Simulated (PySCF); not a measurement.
Someone meant to run R2SCAN/3-21G run with PySCF on F2Sb (SMILES [F][Sb][F]), doublet, at a GFN2-xTB geometry (the spin is typed, not shown lowest) (all electrons, no relativity).

Here is a job for PySCF.
```python
from pyscf import gto, scf, dft

mol = gto.M(
    atom='''
Sb
F  1 2.006310
F  1 2.006310 2 1.564783
''',
    basis='3-21g',
    spin=1,
    verbose=3,
)

mf = dft.UKS(mol)
mf.xc = 'r2scan'
mf.kernel()
mf.analyze()
```

Output, abridged:

```
WARN: 1 small eigenvectors of overlap matrix removed because of linear dependency between AOs.

converged SCF energy = -5900.13774715123  <S^2> = 0.75063629  2S+1 = 2.0006362
**** MO energy ****
                             alpha | beta                alpha | beta
MO #1   energy= -1067.15655071423  | -1067.15566816987  occ= 1 | 1
MO #2   energy= -159.229767668884  | -159.229578390595  occ= 1 | 1
MO #3   energy= -148.570828665733  | -148.570426389541  occ= 1 | 1
MO #4   energy= -148.57064475419   | -148.569222513746  occ= 1 | 1
MO #5   energy= -148.569183859795  | -148.56893397242   occ= 1 | 1
MO #6   energy= -75.049219054975   | -75.0486008755328  occ= 1 | 1
MO #7   energy= -31.3426957722285  | -31.3422455495239  occ= 1 | 1
MO #8   energy= -26.8215200643642  | -26.8211190568658  occ= 1 | 1
MO #9   energy= -26.8205454654201  | -26.8189697921102  occ= 1 | 1
MO #10  energy= -26.8165393100331  | -26.8160950012996  occ= 1 | 1
MO #11  energy= -19.1599959206799  | -19.1591878673828  occ= 1 | 1
MO #12  energy= -19.1594407344097  | -19.1584431347329  occ= 1 | 1
MO #13  energy= -19.1569979038435  | -19.1567169671596  occ= 1 | 1
MO #14  energy= -19.15623760613    | -19.1552153435168  occ= 1 | 1
MO #15  energy= -19.1556255030086  | -19.1549052301906  occ= 1 | 1
MO #16  energy= -15.4864853014549  | -15.4860814022695  occ= 1 | 1
MO #17  energy= -7.09192880987418  | -7.09128036680724  occ= 1 | 1
MO #18  energy= -6.97408627358894  | -6.97405885917908  occ= 1 | 1
MO #19  energy= -6.95166115337107  | -6.9504636291984   occ= 1 | 1
MO #20  energy= -5.13442170379875  | -5.13238021340096  occ= 1 | 1
MO #21  energy= -3.61425424906446  | -3.613220078412    occ= 1 | 1
MO #22  energy= -3.60506004472581  | -3.60166046338449  occ= 1 | 1
MO #23  energy= -3.5936262628169   | -3.59254884108035  occ= 1 | 1
MO #24  energy= -1.28216824464375  | -1.27997317004654  occ= 1 | 1
MO #25  energy= -1.27153382592721  | -1.2679576488133   occ= 1 | 1
MO #26  energy= -1.26846155958176  | -1.26734631271802  occ= 1 | 1
MO #27  energy= -1.25272527386762  | -1.24905849258315  occ= 1 | 1
MO #28  energy= -1.25172932422208  | -1.24860852563036  occ= 1 | 1
MO #29  energy= -1.21519394222572  | -1.21326383665229  occ= 1 | 1
MO #30  energy= -0.637998793503485 | -0.628716600580248 occ= 1 | 1
MO #31  energy= -0.409649845606523 | -0.401944917280368 occ= 1 | 1
MO #32  energy= -0.334502363917721 | -0.312465160630254 occ= 1 | 1
MO #33  energy= -0.257735816713094 | -0.239672560239661 occ= 1 | 1
MO #34  energy= -0.144686431795529 | -0.135179447094238 occ= 1 | 1
MO #35  energy= -0.111327440543115 | -0.0563022394993524 occ= 1 | 0
MO #36  energy= 0.0633922461452333 | 0.0772185773696208 occ= 0 | 0
MO #37  energy= 0.112797521107849  | 0.115180445947928  occ= 0 | 0
MO #38  energy= 0.121746998076284  | 0.131033966278545  occ= 0 | 0
MO #39  energy= 0.264543527828451  | 0.277855622466042  occ= 0 | 0
MO #40  energy= 0.317060991901519  | 0.345446437792583  occ= 0 | 0
MO #41  energy= 0.349161102489956  | 0.353920723152658  occ= 0 | 0
MO #42  energy= 0.37171018690837   | 0.381754656934046  occ= 0 | 0
MO #43  energy= 1.02110015655414   | 1.03403581363296   occ= 0 | 0

To work with the spin densities directly, `use mulliken_meta_spin()` only printing them here.

WARN: Weak orthogonality for localized orbitals 5.1178796535138905e-08

 ** Mulliken spin pop alpha/beta on meta-lowdin orthogonal AOs **
 ** Mulliken Spin Density (per atom)  **
spin density of  0 Sb =      0.80795
spin density of  1 F =      0.09603
spin density of  2 F =      0.09602

WARN: Weak orthogonality for localized orbitals 5.1178796535138905e-08

 ** Mulliken pop alpha/beta on meta-lowdin orthogonal AOs **
 ** Mulliken atomic charges   ( Nelec_alpha | Nelec_beta ) **
charge of  0Sb =     -1.26316  (    26.53556     25.72760 )
charge of  1F =      0.63158  (     4.23222      4.13620 )
charge of  2F =      0.63158  (     4.23222      4.13620 )
Dipole moment(X, Y, Z, Debye):  8.26744, -0.00000,  0.11290
```

Find the mistake and give the fix.

The angle in row 3 of the Z-matrix is in radians. The run ends without an error, but with the wrong result: -5900.13775 Eh against -6486.67203 Eh for the correct input (586.53 Eh). Signs: nuclear repulsion 1024.42 Eh in place of 257.28 Eh. Mend: give it in degrees.
```diff
 F  1 2.006310
-F  1 2.006310 2 1.564783
+F  1 2.006310 2 89.655469
 ''',
```
